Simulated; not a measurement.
Reactions of CH5FGeO (`O[CH](F)[GeH3]`).

Computed with an electronic-structure code on PBE0-D4/def2-TZVP structures; ΔE is electronic, products minus reactants. CBS: MP2 limit from def2 TZ/QZ plus the TZ coupled-cluster correction, frozen cores. This one scheme is used for every species. For Ge, Se outer-core shells are correlated without core-valence functions, which leaves a few kJ/mol of doubt a bond. Scalar relativity is left out up to krypton. Each species was taken in one conformer, which may not be the lowest.

(1) Order these by ΔE at CCSD(T)/CBS, lowest first. (An estimate is asked.)
A. `O[CH](F)[GeH3]` + `C=N` → `C=N[CH](O)[GeH3]` + H–F
B. `O[CH](F)[GeH3]` + `[NH2][GeH2][F]` → `[F][GeH2][NH][GeH3]` + `OCF`
C. `O[CH](F)[GeH3]` + `CCN` → `CC[NH][GeH3]` + `OCF`
D. `O[CH](F)[GeH3]` + `O[SiH3]` → `OC(F)O[SiH3]` + GeH₄
E. `O[CH](F)[GeH3]` + `O=CO` → `O=C[O][GeH3]` + `OCF`
F. `O[CH](F)[GeH3]` → `[GeH2]` + `OCF`
G. `O[CH](F)[GeH3]` + `[SiH3][SeH]` → `[SiH3][Se][GeH3]` + `OCF`

Largest T1 diagnostic: 0.016, for `O=CO`.

Results:

(1) G (-1.05 eV), E (-0.74 eV), B (-0.48 eV), C (-0.39 eV), A (-0.30 eV), D (-0.15 eV), F (+1.37 eV).

Wall-clock times of runs on species here: PBE0-D4/def2-TZVP vibrational analysis (17 runs), 1.2 s to 2.6 min each. They ran on 2 to 4 threads of various AMD EPYC, Arm Neoverse and Intel Xeon processors (where recorded), plus one NVIDIA H100 GPU for 2 of the runs. Some shared hosts and GPUs; development build.
